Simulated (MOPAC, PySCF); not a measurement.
H6OSi3, SMILES `[SiH]1(O)[SiH2][SiH2]1` (H–O–Si–Si torsion 43°), neutral singlet in the gas phase. 

Z-matrix (Å, degrees):
```
Si
O 1 1.6501
H 2 0.9614 1 117.12
H 1 1.4823 2 107.45 3 -179.75
Si 1 2.3161 4 109.00 2 -147.29
H 5 1.4862 1 122.87 4 15.79
H 5 1.4871 6 111.56 1 -150.64
Si 1 2.3164 4 108.95 2 147.25
H 8 1.4861 1 122.74 4 -15.71
H 8 1.4872 9 111.55 1 150.61
```
Charge 0, multiplicity 1.

All levels are single points at this geometry (r2SCAN-D4/def2-TZVP); Pople sets use spherical d functions. Orbital energies aren't observables, and empty levels follow the basis.

BP86/6-31G* in PySCF gives dipole (D) = 1.24.

Estimate the dipole (D) from each of these levels: PBE-D3(BJ)/def2-TZVP in PySCF; r2SCAN-D4/def2-TZVP in PySCF; B3LYP/3-21G in PySCF; B3LYP/6-311+G** in PySCF; B3LYP/6-31G* in PySCF; B3LYP/LANL2DZ in PySCF; PBE/6-31G* in PySCF; SVWN5/6-31G* in PySCF; HF/6-31G* in PySCF; AM1 in MOPAC; PM6 in MOPAC; PM7 in MOPAC.


| level | dipole (D) |
|---|---|
| PBE-D3(BJ)/def2-TZVP in PySCF | 1.13 |
| r2SCAN-D4/def2-TZVP in PySCF | 1.16 |
| B3LYP/3-21G in PySCF | 1.35 |
| B3LYP/6-311+G** in PySCF | 1.18 |
| B3LYP/6-31G* in PySCF | 1.20 |
| B3LYP/LANL2DZ in PySCF | 1.50 |
| PBE/6-31G* in PySCF | 1.23 |
| SVWN5/6-31G* in PySCF | 1.27 |
| HF/6-31G* in PySCF | 1.21 |
| AM1 in MOPAC | 1.26 |
| PM6 in MOPAC | 1.41 |
| PM7 in MOPAC | 1.57 |
